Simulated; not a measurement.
Polarisability of neutral rhodium, [Kr] 4d8 5s1, at imaginary frequency. All-electron calculation, non-relativistic Kohn-Sham, PBE, spin-polarised, spherical densities, point nucleus; open shells are filled with parallel spins first (spin-orbit coupling, left out, can overturn this in heavy ions); relativity is left out, which matters for an element this heavy. Program: a radial shooting solver on a logarithmic mesh with Libxc functionals. Response by self-consistent Sternheimer equations with the Hartree and adiabatic LDA kernel.

w (hartree)  alpha1(iw) (bohr^3)
0.00266                    63.53
0.0143                     62.95
0.0360                     59.95
0.0697                     52.31
0.118                      40.72
0.186                      29.07
0.280                      20.00
0.413                      13.65
0.605                      9.247
0.892                      6.100
1.35                       3.782
2.12                       2.089
3.59                      0.9506
6.94                      0.3247
17.5                     0.07235

Static values: alpha1 = 63.55 bohr^3 (9.417 angstrom^3; uncoupled 100.7). C6 = 559.5, triple-dipole C9 = 23830 atomic units. One-pole (London) frequency 4 C6 / (3 alpha1^2) = 0.185 hartree, against 0.160 for minus the highest occupied eigenvalue. Recommended static value: 66 bohr^3 (Schwerdtfeger and Nagle, 2023 table).

The run behind this took 1.4 s of wall time on one thread (processor not recorded).
